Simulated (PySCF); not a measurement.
Predicted microwave data (PBE0-D3(BJ)/def2-SVP geometry optimisation, gas phase in PySCF) for one isomer of C7H16O:

* Rotational constants: A = 2898, B = 1370, C = 1212 MHz
* Dipole components: |μa| = 0.23 D, |μb| = 1.08 D, |μc| = 1.04 D
* Inertial defect: -126.31 u·Å²
* κ: -0.81

**Question.** Which structure is it? (One computed conformer of each.)
A. `[CH3:1][CH2:2][C@H:3]([OH:4])[C:5]([CH3:6])([CH3:7])[CH3:8]` with C1–C2–C3–O4 -59°, C2–C3–O4–H -58° (2,2-dimethyl-3-pentanol)
B. `[CH3:1][CH2:2][CH2:3][C@@H:4]([CH3:5])[O:6][CH2:7][CH3:8]` with C1–C2–C3–C4 177°, C2–C3–C4–C5 176°, C3–C4–O6–C7 151°, C4–O6–C7–C8 -85° (2-ethoxypentane)
C. `[CH3:1][CH2:2][CH2:3][CH2:4][CH2:5][O:6][CH2:7][CH3:8]` with C1–C2–C3–C4 180°, C2–C3–C4–C5 -178°, C3–C4–C5–O6 63°, C4–C5–O6–C7 179°, C5–O6–C7–C8 77° (n-PeOEt)

**Answer.** A. It is CC[C@H](O)C(C)(C)C, an asymmetric top, point group C1. The candidates at the same level (rigid rotor, commonest isotopes):

```csv
SMILES,A (MHz),B (MHz),C (MHz),μa (D),μb (D),μc (D),Δ (u·Å²),point group,rotor
CCC[C@@H](C)OCC,2480,1215,889.4,0.58,0.10,1.02,-51.57,C1,asymmetric top
CCCCCOCC,4249,723.4,665.4,0.77,0.26,0.80,-58.01,C1,near-prolate asymmetric top
CC[C@H](O)C(C)(C)C,2898,1370,1212,0.23,1.08,1.04,-126.31,C1,asymmetric top
```

`CCC[C@@H](C)OCC` has C 27 % too low; `CCCCCOCC` has B 47 % too low. No structure here is proved a minimum.

Cost: 3 timed runs behind this (PBE0-D3(BJ)/def2-SVP geometry optimisation; inputs of 24 atoms) took 80 s to 2.4 min of wall time each, on one thread (processor not recorded).
